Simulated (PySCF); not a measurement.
Several molecules and their computed UV-vis stick spectra, shuffled. Method used: TDDFT CAM-B3LYP/def2-SVPD, vertical, gas phase, core orbitals frozen in the response in PySCF 2.14.0, density-fitted response routines. Geometries: GFN2-xTB; one conformer of each isolated species. Triplets are in the Tamm–Dancoff approximation.

A. `O=S(=O)(O)C1=CC=CO1`
B. `O=S(=O)(O)c1ccoc1`
C. `C=PC1=CC=CN=C1`
D. `C=C/P=C(\F)C(C)C`
E. `[SiH3]SC1CC1`

Lowest singlet levels (six at most, fewer where fewer were computed) with oscillator strengths:

1. 202 nm (f 0.096); 181 nm (f 0.020); 177 nm (f 0.004); 162 nm (f 0.327); 161 nm (f 0.128); 160 nm (f 0.004); T1 4.02 eV
2. 209 nm (f 0.295); 180 nm (f 0.015); 176 nm (f 0.003); 163 nm (f 0.006); 161 nm (f 0.011); 159 nm (f 0.001); T1 3.84 eV
3. 256 nm (f 0.501); 246 nm (f 0.007); 209 nm (f 0.001); 198 nm (f 0.021); 194 nm (f 0.001); 191 nm (f 0.031); T1 2.47 eV
4. 215 nm (f 0.007); 202 nm (f 0.012); 184 nm (f 0.005); 176 nm (f 0.003); 173 nm (f 0.017); 173 nm (f 0.011); T1 5.37 eV
5. 276 nm (f 0.043); 255 nm (f 0.028); 245 nm (f 0.053); 241 nm (f 0.119); 230 nm (f 0.025); 207 nm (f 0.017); T1 2.76 eV

Question: Match each spectrum to its molecule.

Answer: 1 = B, 2 = A, 3 = D, 4 = E, 5 = C.
- A: S1 at 5.94 eV, HOMO→LUMO (97%); Löwdin shares by element: HOMO carbon 80% (atoms not listed hold the other 20%); LUMO carbon 52% or more, oxygen 15% or more (atoms not listed hold the other 34%); HOMO -8.98 and LUMO -0.13 eV.
- B: S1 at 6.14 eV, HOMO→LUMO (95%); Löwdin shares by element: HOMO carbon 84% (atoms not listed hold the other 16%); LUMO carbon 54% or more, oxygen 18% or more (atoms not listed hold the other 28%); HOMO -8.97 and LUMO 0.16 eV.
- C: S1 at 4.49 eV, HOMO→LUMO (44%), HOMO-2→LUMO (23%), HOMO-1→LUMO (19%); Löwdin shares by element: HOMO carbon 47% or more, phosphorus 21% (atoms not listed hold the other 32%); LUMO carbon 44% or more, phosphorus 35% (atoms not listed hold the other 21%); HOMO -8.46 and LUMO -0.91 eV.
- D: S1 at 4.85 eV, HOMO→LUMO (96%); Löwdin shares by element: HOMO carbon 53% or more, phosphorus 27% (atoms not listed hold the other 20%); LUMO carbon 56% or more, phosphorus 26% (atoms not listed hold the other 18%); HOMO -7.77 and LUMO -0.46 eV; point group Cs.
- E: S1 at 5.76 eV, HOMO→LUMO (56%), HOMO→LUMO+2 (19%); Löwdin shares by element: HOMO sulfur 66%, carbon 16% or more, silicon 8%; LUMO silicon 38%, sulfur 25%, hydrogen 22% or more; HOMO -8.09 and LUMO 1.03 eV.

Cost: 5 timed runs behind this (TDDFT CAM-B3LYP/def2-SVPD; inputs of 13 to 18 atoms) needed 23 to 78 s of wall time each (median 71 s), on one thread of Arm Neoverse N1 or Arm Neoverse V2 (where recorded). Some hosts were shared with other jobs.
